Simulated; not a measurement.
Reaction (cleavage of the Si–B bond): `OB(F)[SiH3]` + `[SiH3]C[AsH2]` → `[SiH3]C[AsH][SiH3]` + `OBF`

Calculated with an electronic-structure code (gas phase, PBE0-D4/def2-TZVP geometries, no zero-point term in ΔE). CCSD(T)/CBS adds triple-zeta CCSD(T) − MP2 to the extrapolated MP2 energy (def2 sets, frozen cores). This one scheme is used for every species. Functionals use def2-TZVPP. B3LYP here is the variant with VWN-RPA as its local correlation; programs differ in this. For As outer-core shells are correlated without core-valence functions, which leaves a few kJ/mol of doubt a bond. Scalar relativity is left out up to krypton. Each species was taken in one conformer, which may not be the lowest.

`OB(F)[SiH3]`:

Cartesian coordinates in Å:
```
O -0.961 -0.375 1.689
B -0.527 0.481 0.740
F -0.850 1.756 0.925
Si 0.555 -0.041 -0.906
H -0.714 -1.288 1.530
H 1.868 0.659 -0.912
H 0.806 -1.511 -0.917
H -0.178 0.319 -2.149
```

`[SiH3]C[AsH2]`:

Cartesian coordinates in Å:
```
Si 0.604 -1.009 -0.392
C -0.923 0.045 -0.176
As -0.605 1.751 0.778
H 0.301 -2.276 -1.117
H 1.168 -1.353 0.940
H 1.626 -0.257 -1.167
H -1.361 0.303 -1.143
H -1.691 -0.491 0.387
H 0.643 2.138 -0.008
H 0.237 1.149 1.898
```

`[SiH3]C[AsH][SiH3]`:

```xyz
13

Si   -1.093    2.115   -0.292
C     0.148    0.806    0.209
As    0.280   -0.628   -1.162
Si    1.122   -2.291    0.289
H    -1.110    3.232    0.692
H    -0.744    2.661   -1.631
H    -2.453    1.519   -0.361
H     1.143    1.253    0.284
H    -0.111    0.396    1.188
H    -1.151   -1.133   -1.004
H     1.063   -3.620   -0.374
H     0.365   -2.343    1.570
H     2.541   -1.965    0.593
```

`OBF`:

Z-matrix (Å, degrees):
```
B
O 1 1.344
F 1 1.332 2 120.3
H 1 1.192 2 120.1 3 -180.0
H 2 0.963 1 113.4 3 -0.0
```

```
             level  ΔE (kcal/mol)  difference from CCSD(T)/CBS
         r2SCAN-D4          -11.8                          1.1
          B3LYP-D4          -12.4                          0.5
           ωB97X-V          -11.4                          1.5
           ωB97M-V          -12.2                          0.7
            B2PLYP          -12.4                          0.5
            r2SCAN          -11.6                          1.3
             B3LYP          -11.3                          1.6
     HF/def2-TZVPP          -12.6                          0.3
    MP2/def2-TZVPP          -14.5                         -1.6
   CCSD/def2-TZVPP          -12.2                          0.7
     HF/def2-QZVPP          -12.5                          0.4
    MP2/def2-QZVPP          -14.8                         -1.9
SCS-MP2/def2-QZVPP          -13.8                         -0.9
      HF/CBS(def2)          -12.5                          0.4
     MP2/CBS(def2)          -15.1                         -2.2
    CCSD/CBS(def2)          -12.8                          0.1
       CCSD(T)/CBS          -12.9                            0
```

Largest T1 diagnostic among the species: 0.014.

The D4 term adds −1.2 kcal/mol with B3LYP and −0.7 kcal/mol with PBE0; it sums over pairs of atoms, weighted by their polarisabilities, and B3LYP, whose exchange is more repulsive, gets the larger term. From PBE to PBE0 (25 % exact exchange), in def2-TZVPP and without D4, ΔE moves by −0.9 kcal/mol.

CCSD(T)/CBS has its own doubt, a few kJ/mol and more with outer-core shells, so smaller differences from it don't rank the levels.

Wall-clock times of runs on species here (5 to 13 atoms): PBE0-D4/def2-TZVPP single point (4 runs), 1.6 to 6 s each on 2 to 4 threads; B3LYP-D4/def2-TZVPP single point (4 runs), 2.2 to 9 s each on 2 to 4 threads; wB97X-V/def2-TZVPP single point (4 runs), 5.5 to 14 s each on 2 to 4 threads; PBE0-D4/def2-TZVP relaxation (4 runs), 15 to 89 s each on 2 to 4 threads; PBE0-D4/def2-TZVP vibrational analysis (3 runs), 33 s to 3.5 min each on 2 threads; CCSD(T)/def2-TZVPP single point (4 runs), 9.5 s to 6.6 min each on 2 to 4 threads. They ran on Arm Neoverse V1 or Intel Xeon Platinum 8488C (where recorded). Some hosts were shared, so the times are rough. The program was a development build.
